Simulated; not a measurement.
Reaction (substitution at a C–Ge bond): `C[CH2][Ge][CH2]C` + `NCF` → `CCNCF` + `C[CH2][GeH]`

Computed with an electronic-structure code on PBE0-D4/def2-TZVP structures; ΔE is electronic, products minus reactants. CBS: MP2 limit from def2 TZ/QZ plus the TZ coupled-cluster correction, frozen cores. DFT in def2-TZVPP. B3LYP here is the variant with VWN-RPA as its local correlation; programs differ in this. HSE06 is defined as in plane-wave codes. For Ge outer-core shells are correlated without core-valence functions, which leaves a few kJ/mol of doubt a bond. Scalar relativity is left out up to krypton. One conformer a species, not always the lowest.

(1) Is it downhill or uphill in electronic energy at CCSD(T)/CBS, and by how much? (Best estimate.)

(2) What do these levels give: PBE-D4, B3LYP-D4, ωB97X-V, PBE-QIDH, PBE, PBE0, r2SCANh, HSE06, LC-ωPBE, CCSD/def2-SVP, CCSD(T)/def2-SVP, CCSD/CBS(def2)? (Best estimate.)

Largest T1 diagnostic among the species: 0.011.

Answers

(1) The calculation gave: Uphill: ΔE = +0.54 eV.

(2) The program gave: PBE-D4 0.51, B3LYP-D4 0.48, ωB97X-V 0.44, PBE-QIDH 0.51, PBE 0.47, PBE0 0.46, r2SCANh 0.49, HSE06 0.46, LC-ωPBE 0.45, CCSD/def2-SVP 0.28, CCSD(T)/def2-SVP 0.29, CCSD/CBS(def2) 0.51 eV.

At CCSD(T), def2-SVP lies −0.25 eV from the extrapolated value and def2-TZVPP −0.02 eV. From BLYP to BHLYP (50 % exact exchange), in def2-TZVPP and without D4, ΔE moves by −0.04 eV.

Wall times of runs on species here: PBE0-D4/def2-TZVP vibrational analysis (4 runs), 28 s to 3.3 min each. They ran on 2 to 4 threads of various AMD EPYC and Arm Neoverse processors (where recorded), plus one NVIDIA H100 GPU for one of the runs. Some shared hosts and GPUs; development build.
